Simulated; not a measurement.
Ca11+, 9 electrons, occupied as [He] 2s2 2p5 (the NIST ground configuration).

Calculated with a radial shooting solver on a logarithmic mesh with Libxc functionals: scalar-relativistic Kohn-Sham, BP86, spin-unpolarised, spherical densities, point nucleus.

Energy parts (eV):
| part | energy |
|---|---|
| total | -16921.836 |
| kinetic | 17054.424 |
| electron-nucleus | -37238.991 |
| Hartree | 4022.955 |
| exchange-correlation | -760.223 |

Orbitals (lengths in bohr, moments of r in powers of bohr; <r^-3> diverges for s and p1/2; r(90%) holds 90 % of the orbital's charge):
| orbital | occ. | eigenvalue (eV) | <r^-3> | <r> | r(90%) |
|---|---|---|---|---|---|
| 1s | 2 | -4282.782 | - | 0.07672 | 0.137 |
| 2s | 2 | -702.7099 | - | 0.3521 | 0.544 |
| 2p | 5 | -629.1521 | 203.9 | 0.3124 | 0.511 |

The highest occupied level is 2p at -629.15 eV. The density falls to 0.001 e/bohr^3 at r = 1.13 bohr. Summed over all electrons, <r^2> = 0.9054 bohr^2, which gives a Langevin (diamagnetic) susceptibility term of -0.717 x 10^-6 cm^3/mol.

Timing: the calculation behind this took 0.04 s of wall time on one thread (processor not recorded).
